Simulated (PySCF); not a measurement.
## Electronic structure of Po (polonium, neutral) at the UHF level

Configuration: [Xe] 4f14 5d10 6s2 6p4, high-spin 3P determinant. All numbers are calculated (PySCF 2.14, a scalar-relativistic core potential, in cc-pVTZ-PP with ECP60MDF (5s4p3d1f, 39 functions)).

| Quantity | Value |
| --- | --- |
| Total energy | -236.725625 hartree |
| One-electron energy | -412.2906 hartree |
| Hartree (Coulomb) energy | 192.7805 hartree |
| Exchange energy | -17.2155 hartree |
| ⟨S²⟩ | 2.0097 |
| ⟨L²⟩ | 2.035 |
| Sum of ⟨r⟩ | 34.68 bohr |
| Sum of ⟨r²⟩ | 69.54 bohr² |
| Traceless quadrupole moment −½Σ⟨3z² − r²⟩ along its main axis | -3.62 e·bohr² |
| Time after the integrals | 0.17 s of wall time on 1 thread of Neoverse-V1 (shared host) |

| shell | electrons | mean orbital energy (eV) | spread (eV) | rms radius, mean of both spins (bohr) |
| --- | --- | --- | --- | --- |
| 5s α | 1 | -197.16 | 0 | 0.875 |
| 5s β | 1 | -196.86 | 0 | 0.875 |
| 5p α | 3 | -127.38 | 0.527 | 0.990 |
| 5p β | 3 | -127.14 | 0.155 | 0.990 |
| 5d α | 5 | -42.703 | 0.632 | 1.26 |
| 5d β | 5 | -42.387 | 0.337 | 1.26 |
| 6s α | 1 | -24.002 | 0 | 2.26 |
| 6s β | 1 | -19.954 | 0 | 2.26 |
| 6p α | 3 | -9.774 | 1.374 | 3.00 |
| 6p β | 1 | -7.950 | 0 | 3.00 |

Energies and moments cover only the electrons outside the core potential. Spin-orbit coupling is strong in this species (close to jj coupling), so the high-spin LS determinant is a model state, not a physical level.
